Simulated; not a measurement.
The numbers below are computed, except where a source is named.
Species: Th I. Configuration: [Rn] 6d2 7s2.

Code: a radial shooting solver on a logarithmic mesh with Libxc functionals. Model: scalar-relativistic Kohn-Sham, r2SCAN, spin-polarised, spherical densities, finite nucleus; open shells are filled with parallel spins first (spin-orbit coupling, left out, can overturn this in heavy ions); meta-GGA in the generalised Kohn-Sham scheme; Fermi nuclear charge, rms radius 5.7848 fm.

Energy parts (eV):
| part | energy |
|---|---|
| total | -719377.35 |
| kinetic | 837663.36 |
| electron-nucleus | -1813333.55 |
| Hartree | 268641.27 |
| exchange-correlation | -12348.43 |

Orbitals (lengths in bohr, moments of r in powers of bohr; <r^-3> diverges for s and p1/2; r(max) is where P^2 peaks):
orbital  occ.  eigenvalue (eV)      <r^2>    r(max)   <1/r>  <r^-3>
1s up       1        -110036.6  0.0002786  0.008451   117.9       -
1s down     1        -110036.6  0.0002786  0.008451   117.9       -
2s up       1        -20441.07   0.004173   0.04994   27.80       -
2s down     1        -20441.03   0.004173   0.04994   27.80       -
2p up       3        -17114.00   0.003690   0.04243   23.49   43300
2p down     3        -17113.96   0.003690   0.04242   23.49   43300
3s up       1        -5137.754    0.02669    0.1411   10.28       -
3s down     1        -5137.747    0.02669    0.1411   10.28       -
3p up       3        -4205.217    0.02841    0.1433   9.053   10440
3p down     3        -4205.208    0.02841    0.1433   9.053   10440
3d up       5        -3364.401    0.02365    0.1172   8.411    1179
3d down     5        -3364.375    0.02365    0.1172   8.411    1179
4s up       1        -1300.302     0.1240    0.3149   4.468       -
4s down     1        -1300.276     0.1240    0.3149   4.468       -
4p up       3        -994.2211     0.1439    0.3353   3.958    2707
4p down     3        -994.2013     0.1439    0.3353   3.957    2707
4d up       5        -674.4110     0.1580    0.3389   3.571   277.7
4d down     5        -674.3840     0.1580    0.3389   3.571   277.7
4f up       7        -332.5888     0.1611    0.2970   3.219   61.05
4f down     7        -332.5557     0.1611    0.2970   3.219   61.05
5s up       1        -287.4650     0.5461    0.6609   1.985       -
5s down     1        -287.3478     0.5462    0.6608   1.985       -
5p up       3        -194.3431     0.6918    0.7325   1.721   613.4
5p down     3        -194.2376     0.6923    0.7325   1.721   613.1
5d up       5         -92.6188     0.9804    0.8331   1.421   50.91
5d down     5         -92.5406     0.9805    0.8333   1.420   50.87
6s up       1         -46.9453      2.689     1.420  0.8475       -
6s down     1         -46.6945      2.643     1.416  0.8549       -
6p up       3         -24.3871      4.050     1.686  0.6802   99.66
6p down     3         -23.5757      3.925     1.672  0.6927   104.6
6d up       2          -3.5679      11.15     2.423  0.4179   4.056
6d down     0          -2.2117      12.82     2.398  0.4031   3.875
7s up       1          -4.8703      17.80     3.495  0.3179       -
7s down     1          -3.9955      20.82     3.691  0.2904       -

The highest occupied level is 6d up at -3.568 eV. Spin moment in Bohr magnetons: 2. For comparison, the ionisation energy in NIST's Atomic Spectra Database is 6.307 eV (measured). In exact Kohn-Sham theory the highest level is minus the ionisation energy, but local and semilocal functionals leave it too shallow, through self-interaction and a potential that decays too fast; potentials with the right tail come closer. Summed over all electrons, <r^2> = 110.7 bohr^2, which gives a Langevin (diamagnetic) susceptibility term of -87.6 x 10^-6 cm^3/mol. The spin density at the nucleus is 13.34 e/bohr^3 (1s 0.25, 2s -0.97, 3s 0.08, 4s 1.28, 5s -0.49, 6s -22.91, 7s 36.10). The electron density at the nucleus is 5.726e+06 e/bohr^3 (large components only). The density falls to 0.001 e/bohr^3 at r = 5.48 bohr.

The calculation behind this took 0.36 s on one thread (processor not recorded).
